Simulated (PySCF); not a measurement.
Method: PBE-D3(BJ)/def2-TZVP (PySCF). Gas-phase values, no solvent. Excitations are Tamm–Dancoff values on a coarser integration grid. The basis has no diffuse functions, so Rydberg states are missing or too high.

Reference species (SMILES): `C[Si](F)(F)F` (neutral, multiplicity 1).

| Item | Value |
|---|---|
| HOMO–LUMO gap | 8.84 eV |
| S1 excitation (TDA) | 9.12 eV |

Changed species: `F[Si](O)(F)F` (X = hydroxy; the reference has X = methyl).

Task: Give the shifts of the HOMO–LUMO gap and S1 excitation (TDA).

Result: the HOMO–LUMO gap falls by 0.95 eV, to 7.89 eV; the S1 excitation (TDA) falls by 1.01 eV, to 8.11 eV.
